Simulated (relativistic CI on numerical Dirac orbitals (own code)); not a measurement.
Fm³⁺ (5f11) in a crystal field

Calculated by Dirac-Coulomb-Breit CI, separate exchange-only KLI orbitals for each configuration, QED by a radiative potential, valence Slater integrals scaled by 0.7, one configuration in a parametric crystal field (own radial code).

Field parameters in Wybourne normalisation; cubic f-shell fields have B⁴₄ = √(5/14) B⁴₀ and B⁶₄ = −√(7/2) B⁶₀. The field is a parameter set, without covalency.

S and J are read from ⟨S²⟩ = S(S + 1) and ⟨J²⟩ = J(J + 1) of each level; they are not fictitious spins.

Oh, B40 = 6640, B60 = 1490 cm⁻¹, the lowest 10 levels:

```json
{"E (cm⁻¹)": "0.0", "Degeneracy": "2", "Irrep": "Γ7", "S": "1.41", "J": "7.49"}
{"E (cm⁻¹)": "85.5", "Degeneracy": "4", "Irrep": "Γ8", "S": "1.40", "J": "7.48"}
{"E (cm⁻¹)": "376", "Degeneracy": "4", "Irrep": "Γ8", "S": "1.40", "J": "7.47"}
{"E (cm⁻¹)": "1339", "Degeneracy": "2", "Irrep": "Γ6", "S": "1.41", "J": "7.48"}
{"E (cm⁻¹)": "1573", "Degeneracy": "4", "Irrep": "Γ8", "S": "1.40", "J": "7.43"}
{"E (cm⁻¹)": "7984", "Degeneracy": "4", "Irrep": "Γ8", "S": "1.00", "J": "4.65"}
{"E (cm⁻¹)": "8247", "Degeneracy": "2", "Irrep": "Γ6", "S": "0.97", "J": "4.52"}
{"E (cm⁻¹)": "8452", "Degeneracy": "4", "Irrep": "Γ8", "S": "1.00", "J": "4.49"}
{"E (cm⁻¹)": "9420", "Degeneracy": "4", "Irrep": "Γ8", "S": "1.05", "J": "5.41"}
{"E (cm⁻¹)": "9753", "Degeneracy": "2", "Irrep": "Γ7", "S": "1.04", "J": "5.54"}
```

Principal g values of the ground doublet: 6.74, 6.74, 6.74.

C2v, B20 = 840, B22 = -940, B40 = 2060, B42 = -290, B44 = 390, B60 = -890, B62 = 500, B64 = -710, B66 = 1260 cm⁻¹, the lowest 16 levels:

| E (cm⁻¹) | Degeneracy | S | J |
| --- | --- | --- | --- |
| 0.0 | 2 | 1.41 | 7.50 |
| 279 | 2 | 1.41 | 7.50 |
| 506 | 2 | 1.41 | 7.49 |
| 709 | 2 | 1.40 | 7.50 |
| 746 | 2 | 1.40 | 7.50 |
| 775 | 2 | 1.40 | 7.50 |
| 938 | 2 | 1.41 | 7.50 |
| 993 | 2 | 1.40 | 7.50 |
| 7919 | 2 | 0.98 | 4.51 |
| 7976 | 2 | 0.98 | 4.53 |
| 8185 | 2 | 1.00 | 4.51 |
| 8254 | 2 | 1.00 | 4.52 |
| 8482 | 2 | 0.99 | 4.51 |
| 10008 | 2 | 1.01 | 5.50 |
| 10025 | 2 | 1.02 | 5.50 |
| 10114 | 2 | 1.01 | 5.49 |

Principal g values of the ground doublet: 0.00, 0.04, 15.33.

D3h, B20 = 580, B40 = -380, B60 = 0, B66 = 670 cm⁻¹, the lowest 10 levels:

```json
{"E (cm⁻¹)": "0.0", "Degeneracy": "2", "S": "1.41", "J": "7.50"}
{"E (cm⁻¹)": "6.9", "Degeneracy": "2", "S": "1.41", "J": "7.50"}
{"E (cm⁻¹)": "13.9", "Degeneracy": "2", "S": "1.41", "J": "7.50"}
{"E (cm⁻¹)": "209", "Degeneracy": "2", "S": "1.41", "J": "7.50"}
{"E (cm⁻¹)": "218", "Degeneracy": "2", "S": "1.41", "J": "7.50"}
{"E (cm⁻¹)": "253", "Degeneracy": "2", "S": "1.40", "J": "7.50"}
{"E (cm⁻¹)": "259", "Degeneracy": "2", "S": "1.40", "J": "7.50"}
{"E (cm⁻¹)": "271", "Degeneracy": "2", "S": "1.40", "J": "7.50"}
{"E (cm⁻¹)": "7624", "Degeneracy": "2", "S": "0.99", "J": "4.50"}
{"E (cm⁻¹)": "7656", "Degeneracy": "2", "S": "0.99", "J": "4.51"}
```

Principal g values of the ground doublet: 0.25, 8.70, 8.70.

The next free-ion level lies 7579 cm⁻¹ above the lowest; the field splits the ground level into components whose J stays near 15/2 as long as their spread is small against that gap.

Levels of this model without a field, named by their leading LS term (the scale mimics covalency, so terms lie below those of the real free ion): 4I°_15/2 0, 2G°_9/2 7579, 2H°_11/2 9557, 2P°_3/2 12078, 4I°_13/2 12801, 2D°_5/2 18984, 2H°_9/2 19263, 4G°_11/2 21289 cm⁻¹.
